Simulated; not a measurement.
Results of a calculation; reference values are marked as such.
Species: Rg2+. Configuration: [Rn] 5f13 6d8 7s2 (not the ground configuration).

Level of theory: scalar-relativistic Kohn-Sham, BLYP, spin-polarised, spherical densities, finite nucleus; open shells are filled with parallel spins first (spin-orbit coupling, left out, can overturn this in heavy ions); Fermi nuclear charge, rms radius 6.05 fm (estimated from 0.836 A^(1/3) + 0.57 fm) (a radial shooting solver on a logarithmic mesh with Libxc functionals).

Energy parts (eV):
| part | energy |
|---|---|
| total | -1245718.29 |
| kinetic | 1635596.85 |
| electron-nucleus | -3304955.68 |
| Hartree | 441899.86 |
| exchange-correlation | -18259.32 |

Orbitals (lengths in bohr, moments of r in powers of bohr):
1s down: occ. 1; eigenvalue (eV) -187527.1; <1/r> 182.7
1s up: occ. 1; eigenvalue (eV) -187527.1; <1/r> 182.7
2s up: occ. 1; eigenvalue (eV) -38024.63; <1/r> 43.15
2s down: occ. 1; eigenvalue (eV) -38024.54; <1/r> 43.15
2p up: occ. 3; eigenvalue (eV) -28769.79; <1/r> 30.99
2p down: occ. 3; eigenvalue (eV) -28769.70; <1/r> 30.99
3s up: occ. 1; eigenvalue (eV) -10183.69; <1/r> 15.41
3s down: occ. 1; eigenvalue (eV) -10183.40; <1/r> 15.41
3p up: occ. 3; eigenvalue (eV) -7711.286; <1/r> 12.12
3p down: occ. 3; eigenvalue (eV) -7710.957; <1/r> 12.12
3d up: occ. 5; eigenvalue (eV) -6178.977; <1/r> 10.92
3d down: occ. 5; eigenvalue (eV) -6178.677; <1/r> 10.92
4s up: occ. 1; eigenvalue (eV) -2910.864; <1/r> 6.741
4s down: occ. 1; eigenvalue (eV) -2910.618; <1/r> 6.740
4p up: occ. 3; eigenvalue (eV) -2110.481; <1/r> 5.503
4p down: occ. 3; eigenvalue (eV) -2110.280; <1/r> 5.503
4d up: occ. 5; eigenvalue (eV) -1527.391; <1/r> 4.924
4d down: occ. 5; eigenvalue (eV) -1527.158; <1/r> 4.924
4f up: occ. 7; eigenvalue (eV) -981.9522; <1/r> 4.567
4f down: occ. 7; eigenvalue (eV) -981.6278; <1/r> 4.567
5s up: occ. 1; eigenvalue (eV) -767.2355; <1/r> 3.190
5s down: occ. 1; eigenvalue (eV) -766.3784; <1/r> 3.191
5p up: occ. 3; eigenvalue (eV) -501.2942; <1/r> 2.617
5p down: occ. 3; eigenvalue (eV) -500.2993; <1/r> 2.618
5d up: occ. 5; eigenvalue (eV) -289.6048; <1/r> 2.236
5d down: occ. 5; eigenvalue (eV) -288.5688; <1/r> 2.236
6s up: occ. 1; eigenvalue (eV) -155.9072; <1/r> 1.453
6s down: occ. 1; eigenvalue (eV) -154.7705; <1/r> 1.454
5f up: occ. 7; eigenvalue (eV) -95.2820; <1/r> 1.800
5f down: occ. 6; eigenvalue (eV) -94.1916; <1/r> 1.802
6p up: occ. 3; eigenvalue (eV) -84.0707; <1/r> 1.123
6p down: occ. 3; eigenvalue (eV) -82.7454; <1/r> 1.125
6d up: occ. 5; eigenvalue (eV) -30.4055; <1/r> 0.7910
6d down: occ. 3; eigenvalue (eV) -29.1350; <1/r> 0.7858
7s up: occ. 1; eigenvalue (eV) -28.3939; <1/r> 0.5729
7s down: occ. 1; eigenvalue (eV) -27.5605; <1/r> 0.5649

The highest occupied level is 7s down at -27.560 eV. Summed over all electrons, <r^2> = 63.76 bohr^2, which gives a Langevin (diamagnetic) susceptibility term of -50.5 x 10^-6 cm^3/mol. Spin moment in Bohr magnetons: 3. The spin density at the nucleus is -8.74 e/bohr^3 (1s -0.49, 2s -10.21, 3s -17.65, 4s 23.76, 5s -48.24, 6s -35.89, 7s 79.99).

Timing: the run behind this took 0.29 s on one thread (processor not recorded).
